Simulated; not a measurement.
Reactions of H₆N₂Sn (`[NH2][SnH2][NH2]`).

Calculated with an electronic-structure code (gas phase, PBE0-D4/def2-TZVP geometries, no zero-point term in ΔE). CBS: MP2 limit from def2 TZ/QZ plus the TZ coupled-cluster correction, frozen cores. This one scheme is used for every species. Elements past krypton have def2 core potentials. For Br, Ge, Sn outer-core shells are correlated without core-valence functions, which leaves a few kJ/mol of doubt a bond. Scalar relativity is left out up to krypton. One conformer a species, not always the lowest.

```json
{"reaction": "`[NH2][SnH2][NH2]` + `F[SiH](F)Br` → `[NH2][SnH2][Br]` + `N[SiH](F)F`", "HF/CBS(def2) (kcal/mol)": "-27.2"}
{"reaction": "`[NH2][SnH2][NH2]` + `B[CH]([SiH3])[ZnH]` → `[BH2][SnH2][NH2]` + `N[CH]([SiH3])[ZnH]`", "HF/CBS(def2) (kcal/mol)": "45.4"}
{"reaction": "`[NH2][SnH2][NH2]` + H–F → `[NH2][SnH2][F]` + NH₃", "HF/CBS(def2) (kcal/mol)": "-21.2"}
{"reaction": "`[NH2][SnH2][NH2]` + `C#CO` → `C#C[O][SnH2][NH2]` + NH₃", "HF/CBS(def2) (kcal/mol)": "-16.1"}
{"reaction": "`[NH2][SnH2][NH2]` → H₂ + `[NH2][Sn][NH2]`", "HF/CBS(def2) (kcal/mol)": "-2.1"}
{"reaction": "`[NH2][SnH2][NH2]` + HCl → `[NH2][SnH2][Cl]` + NH₃", "HF/CBS(def2) (kcal/mol)": "-28.7"}
{"reaction": "`[NH2][SnH2][NH2]` + `NB/N=C/O` → `[NH2][SnH]([NH2])[NH2]` + `BN=CO`", "HF/CBS(def2) (kcal/mol)": "27.8"}
{"reaction": "`[NH2][SnH2][NH2]` + `C#CO[SiH2]F` → `C#C[O][SnH2][NH2]` + `N[SiH2]F`", "HF/CBS(def2) (kcal/mol)": "-6.6"}
{"reaction": "`[NH2][SnH2][NH2]` + H₂O → `[NH2][SnH2][OH]` + NH₃", "HF/CBS(def2) (kcal/mol)": "-6.8"}
{"reaction": "`[NH2][SnH2][NH2]` + `[CH3][GeH]([OH])[F]` → `[NH2][SnH3]` + `N[CH2][GeH]([OH])[F]`", "HF/CBS(def2) (kcal/mol)": "23.4"}
```

Q: Give the CCSD(T)/CBS values in the same order. (An estimate is asked.)

A: the program gave: -21.9, 46.3, -16.6, -16.0, -4.7, -25.2, 23.1, -7.5, -5.2, 25.5 kcal/mol.

Largest T1 diagnostic: 0.016, for `[NH2][Sn][NH2]`.

Wall times of runs on species here (2 to 11 atoms): PBE0-D4/def2-TZVP relaxation (26 runs), 0.15 s to 2.6 min each; PBE0-D4/def2-TZVP vibrational analysis (20 runs), 0.15 s to 4.3 min each. They ran on 2 to 4 threads of various AMD EPYC, Arm Neoverse and Intel Xeon processors (where recorded). Some hosts were shared with other jobs. The program was a development build.
